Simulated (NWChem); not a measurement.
|  | SMILES | formula | geometry optimised at |
|---|---|---|---|
| A | [SnH][F] | SnHF, singlet | PBE0/def2-SVP |
| B | [SeH][Se][SeH] | H2Se3 | PBE0/def2-SVP |
| C | [SnH2] | SnH2, singlet | PBE0/def2-SVP |
| D | [OH][PbH] | PbH2O, singlet | PBE-D3(BJ)/def2-SVP |

Problem. Rank by lowest singlet excitation energy, lowest first, as NWChem gives it at B3LYP/def2-SVP, full TDDFT; def2 core potentials past Kr. Flexible species stand in one conformer each, which need not be the lowest.

Solution. C (2.33 eV), A (2.79 eV), D (3.14 eV), B (3.72 eV)
